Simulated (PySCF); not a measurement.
Ga(H)2(Me)(OH2) (CH7GaO), SMILES O.[GaH2][CH3] (of its parts, which are bonded in the computed structure), neutral, multiplicity 1.

Geometry: ωB97X-D3(BJ)/def2-SVP.

All values below come from HF/def2-TZVPD (PySCF).

Symmetry labels are those of the subgroup Cs that the program uses (full group Cs).

Computed valence orbital energies around the gap with their symmetry:
| orbital | symmetry | energy (eV) |
|---|---|---|
| HOMO−7 | A" | -21.45 |
| HOMO−6 | A' | -18.53 |
| HOMO−5 | A' | -16.69 |
| HOMO−4 | A' | -14.21 |
| HOMO−3 | A" | -14.20 |
| HOMO−2 | A' | -13.84 |
| HOMO−1 | A" | -10.67 |
| HOMO | A' | -10.27 |
| LUMO | A' | 1.07 |
| LUMO+1 | A' | 1.99 |
| LUMO+2 | A' | 2.24 |
| LUMO+3 | A" | 2.51 |
